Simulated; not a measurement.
A structure drawn as `[BH2][Al]([NH2])[C](=C)Cl`, with this starting geometry:

```xyz
12

B    -0.375    0.201   -2.238
Al    0.528   -0.137   -0.397
N     2.106   -1.156   -0.366
C    -0.291    0.315    1.309
C    -1.532    0.977    1.311
Cl    0.412   -0.132    2.828
H    -1.429    0.781   -2.208
H     0.120   -0.126   -3.190
H     2.652   -0.946    0.523
H     1.845   -2.194   -0.245
H    -2.040    1.231    0.402
H    -1.997    1.187    2.272
```

Total charge 0; spin multiplicity 1.

Task: Does it keep its bonds when the program relaxes it at PBE-D4/def2-SVP and then PBE0-D4/def2-TZVP?

Result: Yes, every drawn bond is still there and no new one forms.

Task: Give the relaxed structure. (An estimate is asked.)

Result: Computed: 
Z-matrix (Å, degrees):
```
B
Al 1 2.127
H 1 1.199 2 122.8
H 1 1.200 2 122.8 3 -179.1
N 2 1.765 1 123.9 3 -86.1
C 2 1.962 1 121.1 3 93.9
H 5 1.006 2 126.8 1 0.4
H 5 1.008 2 122.8 1 -179.6
C 6 1.330 2 125.0 1 1.6
Cl 6 1.754 2 116.9 1 -178.5
H 9 1.086 6 119.4 2 -0.1
H 9 1.086 6 123.5 2 179.9
```
All modes are real.

Atoms count as bonded under 1.1 times the sum of their covalent radii (H–H under 0.85 Å, pairs among N, O and F under 1.55 Å), and a drawn bond as lost past 1.3 times.

Wall-clock times of runs on this molecule (12 atoms): PBE0-D4/def2-SVP single point, 1.1 s; PBE0-D4/def2-TZVP vibrational analysis, 3.1 min; PBE0-D4/def2-TZVP relaxation, 4.1 min. They ran on 4 threads of Arm Neoverse V2 (where recorded). Some hosts were shared, and the program was a development build.
